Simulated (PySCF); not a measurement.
PySCF job for GeF3Br, SMILES [F][Ge]([F])([F])[Br], PBE/def2-TZVP. Coordinates come from a PBE0-D3(BJ)/def2-SVP optimisation.

```python
import numpy as np
from pyscf import gto, scf, dft, lo
from pyscf.data import radii
from pyscf.prop.polarizability import rks as pol

mol = gto.M(
    atom='''
    F    -1.37312515   -0.79277417    1.28535666
    Ge    0.00000000    0.00000000    0.65247540
    F     1.37312515   -0.79277417    1.28535665
    F    -0.00000000    1.58554835    1.28535666
    Br   -0.00000000   -0.00000000   -1.58810979
    ''',
    basis='def2-TZVP',
    charge=0,
    spin=0,
    symmetry=True,
    max_memory=1600,
    verbose=4,
)
mf = dft.RKS(mol, xc='pbe').density_fit(auxbasis='def2-universal-jkfit')
mf.grids.level = 3
mf.conv_tol = 1e-10
mf.max_cycle = 100
mf.kernel()
mf.analyze()

# [left out here: the lines that compute and print the populations, bond orders and multipoles]
```

It prints:

```
[...]
MO #103 (A' #66), energy= 1.50491529763727 occ= 0
MO #104 (A' #67), energy= 1.50955394186187 occ= 0
MO #105 (A' #68), energy= 1.56814924030576 occ= 0
MO #106 (A' #69), energy= 1.71593863245077 occ= 0
MO #107 (A" #38), energy= 1.71593904929093 occ= 0
MO #108 (A" #39), energy= 1.84375023402534 occ= 0
MO #109 (A' #70), energy= 1.8441229772868 occ= 0
MO #110 (A' #71), energy= 1.92988183374305 occ= 0
MO #111 (A" #40), energy= 1.92988277274292 occ= 0
MO #112 (A" #41), energy= 1.97497538963909 occ= 0
MO #113 (A' #72), energy= 1.97497614628038 occ= 0
MO #114 (A' #73), energy= 2.03543162427474 occ= 0
MO #115 (A' #74), energy= 2.19705070681132 occ= 0
MO #116 (A' #75), energy= 2.20210241324558 occ= 0
MO #117 (A" #42), energy= 2.20210295444815 occ= 0
MO #118 (A" #43), energy= 2.35632827952442 occ= 0
MO #119 (A' #76), energy= 2.35632899636534 occ= 0
MO #120 (A" #44), energy= 2.36800436847272 occ= 0
MO #121 (A' #77), energy= 2.38076971322013 occ= 0
MO #122 (A' #78), energy= 2.45639416560943 occ= 0
MO #123 (A" #45), energy= 2.45639417045498 occ= 0
MO #124 (A' #79), energy= 2.57077601927585 occ= 0
MO #125 (A" #46), energy= 2.57077720933778 occ= 0
MO #126 (A' #80), energy= 2.66601507236231 occ= 0
MO #127 (A' #81), energy= 2.69947231666144 occ= 0
MO #128 (A" #47), energy= 2.69947233705183 occ= 0
MO #129 (A" #48), energy= 3.14997875992561 occ= 0
MO #130 (A' #82), energy= 3.18928562026225 occ= 0
MO #131 (A" #49), energy= 3.18928627631509 occ= 0
MO #132 (A' #83), energy= 3.20199601016608 occ= 0
MO #133 (A" #50), energy= 3.24709523066071 occ= 0
MO #134 (A' #84), energy= 3.24709739001445 occ= 0
MO #135 (A' #85), energy= 3.29289237697972 occ= 0
MO #136 (A" #51), energy= 3.41703169862627 occ= 0
MO #137 (A' #86), energy= 3.41703216981346 occ= 0
MO #138 (A' #87), energy= 3.8149906383798 occ= 0
MO #139 (A' #88), energy= 3.85143060475499 occ= 0
MO #140 (A' #89), energy= 3.85696419211589 occ= 0
MO #141 (A" #52), energy= 3.85697877663179 occ= 0
MO #142 (A' #90), energy= 3.9286013958156 occ= 0
MO #143 (A" #53), energy= 3.92860677399468 occ= 0
MO #144 (A' #91), energy= 3.97178633789189 occ= 0
MO #145 (A" #54), energy= 3.97178646906462 occ= 0
MO #146 (A' #92), energy= 4.63737639280523 occ= 0
MO #147 (A' #93), energy= 4.81934202035722 occ= 0
MO #148 (A" #55), energy= 4.81934272534512 occ= 0
MO #149 (A' #94), energy= 5.63457278253647 occ= 0
MO #150 (A" #56), energy= 6.6750266969964 occ= 0
MO #151 (A" #57), energy= 6.68623753765798 occ= 0
MO #152 (A' #95), energy= 6.68625086154839 occ= 0
MO #153 (A" #58), energy= 6.70230353784477 occ= 0
MO #154 (A' #96), energy= 6.70233128477905 occ= 0
MO #155 (A' #97), energy= 6.70490439244138 occ= 0
MO #156 (A" #59), energy= 6.7049477804017 occ= 0
MO #157 (A" #60), energy= 6.7050779552646 occ= 0
MO #158 (A' #98), energy= 6.70655600592001 occ= 0
MO #159 (A' #99), energy= 6.70987432318284 occ= 0
MO #160 (A" #61), energy= 6.70989970309216 occ= 0
MO #161 (A' #100), energy= 6.7222998797455 occ= 0
MO #162 (A' #101), energy= 6.75135352955515 occ= 0
MO #163 (A" #62), energy= 6.75368264028847 occ= 0
MO #164 (A' #102), energy= 6.75369161149136 occ= 0
MO #165 (A" #63), energy= 6.77096302392501 occ= 0
MO #166 (A" #64), energy= 6.77191207663662 occ= 0
MO #167 (A' #103), energy= 6.77195265511608 occ= 0
MO #168 (A' #104), energy= 6.80887242408246 occ= 0
MO #169 (A" #65), energy= 6.81142029552027 occ= 0
MO #170 (A' #105), energy= 6.81145695091765 occ= 0
MO #171 (A' #106), energy= 7.28539279334676 occ= 0
MO #172 (A" #66), energy= 8.06509124909641 occ= 0
MO #173 (A' #107), energy= 8.08738530711861 occ= 0
MO #174 (A" #67), energy= 8.08742213058212 occ= 0
MO #175 (A" #68), energy= 8.12271841007588 occ= 0
MO #176 (A' #108), energy= 8.12283466547824 occ= 0
MO #177 (A' #109), energy= 8.16444555062039 occ= 0
MO #178 (A" #69), energy= 8.35787968972265 occ= 0
MO #179 (A" #70), energy= 8.35970467187481 occ= 0
MO #180 (A' #110), energy= 8.35979444565661 occ= 0
MO #181 (A' #111), energy= 8.3779909090082 occ= 0
MO #182 (A' #112), energy= 8.42791259929329 occ= 0
MO #183 (A" #71), energy= 8.42797381558363 occ= 0
MO #184 (A' #113), energy= 8.63405049862946 occ= 0
MO #185 (A" #72), energy= 8.72573323032793 occ= 0
MO #186 (A' #114), energy= 8.72573758979966 occ= 0
MO #187 (A' #115), energy= 56.3506818885332 occ= 0
MO #188 (A" #73), energy= 56.4981408129386 occ= 0
MO #189 (A' #116), energy= 56.4981431066714 occ= 0
 ** Mulliken pop on meta-lowdin orthogonal AOs  **
 ** Mulliken pop  **
pop of  0 F 1s            1.99995
pop of  0 F 2s            1.87213
pop of  0 F 3s            0.00259
pop of  0 F 4s            0.00045
pop of  0 F 5s            0.00004
pop of  0 F 2px           1.78516
pop of  0 F 2py           1.87787
pop of  0 F 2pz           1.89315
pop of  0 F 3px           0.00063
pop of  0 F 3py           0.00101
pop of  0 F 3pz           0.00157
pop of  0 F 4px           0.00047
pop of  0 F 4py           0.00024
pop of  0 F 4pz           0.00018
pop of  0 F 3dxy          0.00197
pop of  0 F 3dyz          0.00069
pop of  0 F 3dz^2         0.00088
pop of  0 F 3dxz          0.00160
pop of  0 F 3dx2-y2       0.00155
pop of  0 F 4dxy          0.00035
pop of  0 F 4dyz          0.00011
pop of  0 F 4dz^2         0.00014
pop of  0 F 4dxz          0.00027
pop of  0 F 4dx2-y2       0.00024
pop of  0 F 4f-3          0.00005
pop of  0 F 4f-2          0.00004
pop of  0 F 4f-1          0.00001
pop of  0 F 4f+0          0.00002
pop of  0 F 4f+1          0.00003
pop of  0 F 4f+2          0.00003
pop of  0 F 4f+3          0.00003
pop of  1 Ge 1s           1.99998
pop of  1 Ge 2s           1.99964
pop of  1 Ge 3s           1.99885
pop of  1 Ge 4s           0.89096
pop of  1 Ge 5s           0.01595
pop of  1 Ge 6s           0.00107
pop of  1 Ge 2px          1.99995
pop of  1 Ge 2py          1.99995
pop of  1 Ge 2pz          1.99995
pop of  1 Ge 3px          1.99976
pop of  1 Ge 3py          1.99976
pop of  1 Ge 3pz          1.99975
pop of  1 Ge 4px          0.46704
pop of  1 Ge 4py          0.46704
pop of  1 Ge 4pz          0.56282
pop of  1 Ge 5px          0.01713
pop of  1 Ge 5py          0.01713
pop of  1 Ge 5pz          0.01986
pop of  1 Ge 6px          0.00020
pop of  1 Ge 6py          0.00020
pop of  1 Ge 6pz          0.00046
pop of  1 Ge 3dxy         1.99933
pop of  1 Ge 3dyz         1.99915
pop of  1 Ge 3dz^2        1.99926
pop of  1 Ge 3dxz         1.99915
pop of  1 Ge 3dx2-y2      1.99933
pop of  1 Ge 4dxy         0.00764
pop of  1 Ge 4dyz         0.00725
pop of  1 Ge 4dz^2        0.00829
pop of  1 Ge 4dxz         0.00725
pop of  1 Ge 4dx2-y2      0.00764
pop of  1 Ge 5dxy         0.00207
pop of  1 Ge 5dyz         0.00317
pop of  1 Ge 5dz^2        0.00250
pop of  1 Ge 5dxz         0.00317
pop of  1 Ge 5dx2-y2      0.00207
pop of  1 Ge 6dxy         0.00045
pop of  1 Ge 6dyz         0.00060
pop of  1 Ge 6dz^2        0.00085
pop of  1 Ge 6dxz         0.00060
pop of  1 Ge 6dx2-y2      0.00045
pop of  1 Ge 4f-3         0.00095
pop of  1 Ge 4f-2         0.00084
pop of  1 Ge 4f-1         0.00220
pop of  1 Ge 4f+0         0.00173
pop of  1 Ge 4f+1         0.00220
pop of  1 Ge 4f+2         0.00084
pop of  1 Ge 4f+3         0.00309
pop of  2 F 1s            1.99995
pop of  2 F 2s            1.87213
pop of  2 F 3s            0.00259
pop of  2 F 4s            0.00045
pop of  2 F 5s            0.00004
pop of  2 F 2px           1.78516
pop of  2 F 2py           1.87787
pop of  2 F 2pz           1.89315
pop of  2 F 3px           0.00063
pop of  2 F 3py           0.00101
pop of  2 F 3pz           0.00157
pop of  2 F 4px           0.00047
pop of  2 F 4py           0.00024
pop of  2 F 4pz           0.00018
pop of  2 F 3dxy          0.00197
pop of  2 F 3dyz          0.00069
pop of  2 F 3dz^2         0.00088
pop of  2 F 3dxz          0.00160
pop of  2 F 3dx2-y2       0.00155
pop of  2 F 4dxy          0.00035
pop of  2 F 4dyz          0.00011
pop of  2 F 4dz^2         0.00014
pop of  2 F 4dxz          0.00027
pop of  2 F 4dx2-y2       0.00024
pop of  2 F 4f-3          0.00005
pop of  2 F 4f-2          0.00004
pop of  2 F 4f-1          0.00001
pop of  2 F 4f+0          0.00002
pop of  2 F 4f+1          0.00003
pop of  2 F 4f+2          0.00003
pop of  2 F 4f+3          0.00003
pop of  3 F 1s            1.99995
pop of  3 F 2s            1.87213
pop of  3 F 3s            0.00259
pop of  3 F 4s            0.00045
pop of  3 F 5s            0.00004
pop of  3 F 2px           1.92422
pop of  3 F 2py           1.73881
pop of  3 F 2pz           1.89315
pop of  3 F 3px           0.00121
pop of  3 F 3py           0.00044
pop of  3 F 3pz           0.00157
pop of  3 F 4px           0.00012
pop of  3 F 4py           0.00059
pop of  3 F 4pz           0.00018
pop of  3 F 3dxy          0.00134
pop of  3 F 3dyz          0.00206
pop of  3 F 3dz^2         0.00088
pop of  3 F 3dxz          0.00024
pop of  3 F 3dx2-y2       0.00219
pop of  3 F 4dxy          0.00019
pop of  3 F 4dyz          0.00034
pop of  3 F 4dz^2         0.00014
pop of  3 F 4dxz          0.00004
pop of  3 F 4dx2-y2       0.00040
pop of  3 F 4f-3          0.00005
pop of  3 F 4f-2          0.00002
pop of  3 F 4f-1          0.00004
pop of  3 F 4f+0          0.00002
pop of  3 F 4f+1          0.00000
pop of  3 F 4f+2          0.00005
pop of  3 F 4f+3          0.00003
pop of  4 Br 1s           1.99997
pop of  4 Br 2s           1.99923
pop of  4 Br 3s           1.99854
pop of  4 Br 4s           1.91382
pop of  4 Br 5s           0.00186
pop of  4 Br 6s           0.00187
pop of  4 Br 2px          1.99998
pop of  4 Br 2py          1.99998
pop of  4 Br 2pz          1.99998
pop of  4 Br 3px          1.99975
pop of  4 Br 3py          1.99975
pop of  4 Br 3pz          1.99962
pop of  4 Br 4px          1.91616
pop of  4 Br 4py          1.91616
pop of  4 Br 4pz          1.37441
pop of  4 Br 5px          0.00091
pop of  4 Br 5py          0.00091
pop of  4 Br 5pz          0.00395
pop of  4 Br 6px          0.00028
pop of  4 Br 6py          0.00028
pop of  4 Br 6pz          0.00060
pop of  4 Br 3dxy         1.99990
pop of  4 Br 3dyz         1.99986
pop of  4 Br 3dz^2        1.99985
pop of  4 Br 3dxz         1.99986
pop of  4 Br 3dx2-y2      1.99990
pop of  4 Br 4dxy         0.00021
pop of  4 Br 4dyz         0.00375
pop of  4 Br 4dz^2        0.01067
pop of  4 Br 4dxz         0.00375
pop of  4 Br 4dx2-y2      0.00021
pop of  4 Br 5dxy         0.00008
pop of  4 Br 5dyz         0.00045
pop of  4 Br 5dz^2        0.00049
pop of  4 Br 5dxz         0.00045
pop of  4 Br 5dx2-y2      0.00008
pop of  4 Br 6dxy         0.00001
pop of  4 Br 6dyz         0.00002
pop of  4 Br 6dz^2        0.00005
pop of  4 Br 6dxz         0.00002
pop of  4 Br 6dx2-y2      0.00001
pop of  4 Br 4f-3         0.00000
pop of  4 Br 4f-2         0.00002
pop of  4 Br 4f-1         0.00057
pop of  4 Br 4f+0         0.00122
pop of  4 Br 4f+1         0.00057
pop of  4 Br 4f+2         0.00002
pop of  4 Br 4f+3         0.00000
 [note: PySCF takes these on meta-Lowdin orbitals]
 ** Mulliken atomic charges  **
charge of    0F =     -0.44348
charge of    1Ge =      1.48048
charge of    2F =     -0.44348
charge of    3F =     -0.44347
charge of    4Br =     -0.15006
Dipole moment(X, Y, Z, Debye): -0.00000,  0.00006, -1.62794
Mulliken charges [-0.2823  1.0154 -0.2823 -0.2823 -0.1684] spin [0. 0. 0. 0. 0.]
lowdin charges [-0.0648 -0.0287 -0.0648 -0.0648  0.2233] spin [0. 0. 0. 0. 0.]
meta_lowdin charges [-0.4435  1.4805 -0.4435 -0.4435 -0.1501] spin [0. 0. 0. 0. 0.]
IAO charges [-0.4657  1.541  -0.4657 -0.4657 -0.1438] spin [0. 0. 0. 0. 0.]
bond order F1-Ge2: Mayer 1.069, Wiberg (Lowdin) 1.568
bond order Ge2-F3: Mayer 1.069, Wiberg (Lowdin) 1.568
bond order Ge2-F4: Mayer 1.069, Wiberg (Lowdin) 1.568
bond order Ge2-Br5: Mayer 1.128, Wiberg (Lowdin) 1.784
dipole / D [-0.0000e+00  1.0000e-04 -1.6279e+00] traceless quadrupole (Buckingham) / D A [[-1.4044  0.      0.    ]
 [ 0.     -1.4043  0.    ]
 [ 0.      0.      2.8087]]
ESP charges [-0.1586  0.4612 -0.1586 -0.1606  0.0165]
Isotropic polarizability 45.0374496121
Polarizability anisotropy 18.4487424333
```

The calculation finished and met its thresholds.

Cost: around 50 core-seconds (rough).
